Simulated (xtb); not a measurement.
Mo(NH)2(OMe)(SH) (CH₆MoN₂OS), SMILES C[O][Mo](=[NH])(=[NH])[SH], multiplicity 1. All values are semi-empirical tight-binding results from xtb (GFN2-xTB unless named), good for trends rather than for accurate numbers. Coordinates come from a GFN2-xTB optimisation. The spin state was assumed, not searched. The values are those of a single conformer.

Optimised geometry:

```xyz
12

Mo    -0.0350    -0.2299    -0.2600
N     -0.7054    -1.8197    -0.0675
H     -1.0357    -2.7767    -0.1123
N      0.0840     0.3010    -1.9099
H      0.1702     0.4192    -2.9129
O      1.4163     0.0813     0.6910
C      2.6498     0.1445     1.3102
H      2.9027    -0.8314     1.7531
H      3.4256     0.4227     0.5799
H      2.6269     0.9004     2.1082
S     -1.7489     1.1514     0.6314
H     -1.5140     2.2146    -0.1452
```

For metal compounds this method's bond lengths and energies can be far off.

```
Item                                           Value
-------------------------------------  -------------
orbital gap                                  2.87 eV
zero-point energy                      46.7 kcal/mol
G − E(el) at 298.15 K (modified RRHO)  24.0 kcal/mol
```

Computed atomic charges and the Wiberg bond orders between heavy atoms:
charges (e) Mo1 0.75, N2 -0.46, H3 0.19, N4 -0.48, H5 0.18, O6 -0.34, C7 0.07, H8 0.06, H9 0.06, H10 0.06, S11 -0.27, H12 0.20. Bond orders Mo1–N2 2.18, Mo1–N4 2.17, Mo1–O6 1.20, O6–C7 0.99, Mo1–S11 1.24.
